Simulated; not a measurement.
All-electron atom: Sc XXI in 1s1.

Calculated with a radial shooting solver on a logarithmic mesh with Libxc functionals: scalar-relativistic Kohn-Sham, PBE, spin-polarised, spherical densities, point nucleus; open shells are filled with parallel spins first.

Energy parts (hartree):
| part | energy |
|---|---|
| total | -221.68307 |
| kinetic | 224.33086 |
| electron-nucleus | -446.14002 |
| Hartree | 6.61368 |
| exchange-correlation | -6.48758 |

Orbitals (lengths in bohr, moments of r in powers of bohr; r(max) is where P^2 peaks):
| orbital | occ. | eigenvalue (hartree) | <r> | r(max) | <r^4> | <r^2> |
|---|---|---|---|---|---|---|
| 1s up | 1 | -216.8499 | 0.07096 | 0.04702 | 0.0001144 | 0.006735 |
| 2s up | 0 | -52.51969 | 0.2869 | 0.2493 | 0.01521 | 0.09620 |
| 2p up | 0 | -51.91606 | 0.2412 | 0.1924 | 0.009192 | 0.06995 |

The highest occupied level is 1s up at -5900.8 eV. For comparison, the ionisation energy in NIST's Atomic Spectra Database is 6033.8 eV (theoretical). In exact Kohn-Sham theory the highest level is minus the ionisation energy, but local and semilocal functionals leave it too shallow, through self-interaction and a potential that decays too fast; potentials with the right tail come closer.

Cost: the calculation behind this took 0.03 s of wall time on one thread (processor not recorded).
